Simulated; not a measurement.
Molecule: GaF2 (charge +1, singlet). SMILES: [F][Ga+][F]
Structure (B3LYP-D3(BJ)/def2-TZVP minimum search):
```xyz
3

Ga     0.0000     0.0000     0.0000
F      0.0000     0.0000     1.6703
F      0.0000     0.0000    -1.6703
```
Charge +1, spin multiplicity 1.

Wanted: vertical triplet-singlet gap (E(triplet) - E(singlet); each state is the SCF solution reached for its spin), in kcal/mol. Cores are frozen in MP2, double hybrids, RPA and coupled cluster. Open shells: UHF or UKS. Spin-orbit coupling is left out. Frozen are the shells of the preceding noble gas and the d and f shells that filled before the atom's block. No relativistic terms. Basis-set limits of correlation are two-point, X^-3; Hartree-Fock from the larger set. [CCSD(T)-MP2]/basis is that difference in the basis named.

RI-MP2/CBS(aug-cc-pVTZ,aug-cc-pVQZ)+[CCSD(T)-MP2]/aug-cc-pVTZ gives 166.9 kcal/mol.

### Question
Another calculation gave 137.8 kcal/mol. Which level was it?
A) PBE0/def2-TZVPD
B) B2PLYP/def2-TZVPD
C) CAM-B3LYP/def2-TZVPD
D) wB97M-V/def2-TZVPD

### Answer
A, PBE0/def2-TZVPD. The others give 150.7 (wB97M-V), 143.1 (CAM-B3LYP), 157.4 (B2PLYP) kcal/mol.
